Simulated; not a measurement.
Reactions of CH₅ClSSi, SMILES `S[SiH2]CCl`.

Isolated molecules relaxed with PBE0-D4/def2-TZVP; ΔE leaves out vibrations. CCSD(T)/CBS adds triple-zeta CCSD(T) − MP2 to the extrapolated MP2 energy (def2 sets, frozen cores). This one scheme is used for every species, atoms too. DFT in def2-TZVPP. Open shells (•) are unrestricted, without spin–orbit coupling. Spin–orbit coupling would lower the free atoms: a little for C, Cl, S, Si. Elements past krypton have def2 core potentials. For Br, Se, Te outer-core shells are correlated without core-valence functions, so the limit isn't a true one: a few kJ/mol of doubt a bond, and 10 to 20 or more in all where bonds break to atoms. Scalar relativity is left out up to krypton. One conformer a species, not always the lowest. Close contacts that the SMILES don't draw, and that count in the energies: Cl···Al 2.59 Å in `[OH][Al]([F])[CH2]Cl`.

```tsv
reaction	CCSD(T)/CBS(def2) (eV)
`S[SiH2]CCl` → `[CH2]` (triplet) + `S[SiH2]Cl`	3.19
`S[SiH2]CCl` + HBr → `ClC[SiH2]Br` + H₂S	-0.35
`S[SiH2]CCl` → C• + Cl• + 5 H• + S• + Si•	29.85
`S[SiH2]CCl` + `C[O][Al]([OH])[F]` → `CO[SiH2]S` + `[OH][Al]([F])[CH2]Cl`	?
`S[SiH2]CCl` + `BO` → `BO[SiH2]S` + `CCl`	-0.98
`S[SiH2]CCl` → `C[SiH](S)Cl`	?
`S[SiH2]CCl` + `CCOC(=O)CC` → `CCOC(=O)CCCCl` + `[SiH3]S`	0.25
`S[SiH2]CCl` + H₂Te → `ClC[SiH2][TeH]` + H₂S	?
`S[SiH2]CCl` + H₂Se → `ClC[SiH2][SeH]` + H₂S	-0.07
`S[SiH2]CCl` + `N[SiH2]O[SiH3]` → `N[SiH2]CCl` + `[SiH3]O[SiH2]S`	0.07
```

(1) Fill in the missing values. (An estimate is asked.)

Largest T1 diagnostic: 0.014, for `BO`.

Answers

(1) The program gave: `S[SiH2]CCl` + `C[O][Al]([OH])[F]` → `CO[SiH2]S` + `[OH][Al]([F])[CH2]Cl`: +0.32 eV; `S[SiH2]CCl` → `C[SiH](S)Cl`: -1.88 eV; `S[SiH2]CCl` + H₂Te → `ClC[SiH2][TeH]` + H₂S: -0.07 eV.

Wall times of runs on species here (2 to 20 atoms): PBE0-D4/def2-TZVPP single point (23 runs), 0.25 to 8.5 s each on 2 to 4 threads, plus one NVIDIA H100 GPU for 2 of the runs; PBE0-D4/def2-TZVP vibrational analysis (18 runs), 1.5 s to 4 min each on 2 to 4 threads, plus one NVIDIA H100 GPU for one of the runs. They ran on various AMD EPYC, Arm Neoverse and Intel Xeon processors (where recorded). Some hosts and some GPUs were shared, and the program was a development build.
